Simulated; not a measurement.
Reactions of C$_{2}$H$_{3}$AlF$_{2}$, SMILES `C=[CH][Al]([F])[F]`.

Calculated with an electronic-structure code (gas phase, PBE0-D4/def2-TZVP geometries, no zero-point term in ΔE). CBS: MP2 limit from def2 TZ/QZ plus the TZ coupled-cluster correction, frozen cores. This one scheme is used for every species. Functionals use def2-TZVPP. Elements past krypton have def2 core potentials. For I outer-core shells are correlated without core-valence functions, which leaves a few kJ/mol of doubt a bond. Each species was taken in one conformer, which may not be the lowest. Close contacts that the SMILES don't draw, and that count in the energies: F···Al 2.03 Å in `[F][Al]([F])[O]CC(F)(F)F`.

| reaction | PBE0-D4 (kJ/mol) | B2PLYP (kJ/mol) | ωB97M-V (kJ/mol) |
| --- | --- | --- | --- |
| `C=[CH][Al]([F])[F]` + `C=CC` → `C=C[CH2][Al]([F])[F]` + `C=C` | 7 | 17 | 10 |
| `C=[CH][Al]([F])[F]` + `C=CCS` → `C=CCSC=C` + `[F][AlH][F]` | 28 | 35 | 35 |
| `C=[CH][Al]([F])[F]` + HI → `[F][Al]([F])[I]` + `C=C` | -128 | -127 | -125 |
| `C=[CH][Al]([F])[F]` + `OCC(F)(F)F` → `[F][Al]([F])[O]CC(F)(F)F` + `C=C` | -119 | -126 | -128 |
| `C=[CH][Al]([F])[F]` + HCl → `[F][Al]([F])[Cl]` + `C=C` | -135 | -139 | -136 |
| `C=[CH][Al]([F])[F]` + HI → `C=CI` + `[F][AlH][F]` | 54 | 53 | 57 |

Problem. Give the CCSD(T)/CBS values in the same order. (An estimate is asked.)

Solution. The calculation gave: 12, 34, -132, -130, -139, 51 kJ/mol.

Largest T1 diagnostic: 0.013, for `[F][AlH][F]`.

Wall-clock times of runs on species here (2 to 14 atoms): PBE0-D4/def2-TZVPP single point (14 runs), 0.2 to 13 s each on 2 to 4 threads, plus one NVIDIA H100 GPU for 2 of the runs; PBE0-D4/def2-TZVP vibrational analysis (12 runs), 1.5 s to 2.7 min each on 2 to 4 threads. They ran on various AMD EPYC and Arm Neoverse processors (where recorded). Some hosts and some GPUs were shared, so the times are rough. The program was a development build.
